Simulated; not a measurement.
Ra53+, configuration [Ar] 3d10 4s2 4p5. Method: Dirac Kohn-Sham, BLYP, spin-unpolarised, spherical densities, finite nucleus; open shells fill j = l - 1/2 first; Fermi nuclear charge, rms radius 5.7211 fm; computed with a radial shooting solver on a logarithmic mesh with Libxc functionals.

Spin-orbit splittings of the eigenvalues, e(l+1/2) - e(l-1/2), with zeta = 2 splitting/(2l+1) and mean radii in bohr:

shell  occ.  splitting (eV)  zeta (eV)  <r> j=l-1/2  <r> j=l+1/2
2p        6            3082       2055      0.04915      0.05880
3p        6           726.7      484.5       0.1457       0.1621
3d       10           152.7      61.09       0.1398       0.1447
4p        5           243.9      162.6       0.3050       0.3287
4d        0               ?          ?       0.3146       0.3211

Estimate the 4d splitting.

Answer. 51.48 eV (zeta = 20.59 eV).

The calculation behind this took 0.09 s of wall time on one thread (processor not recorded).
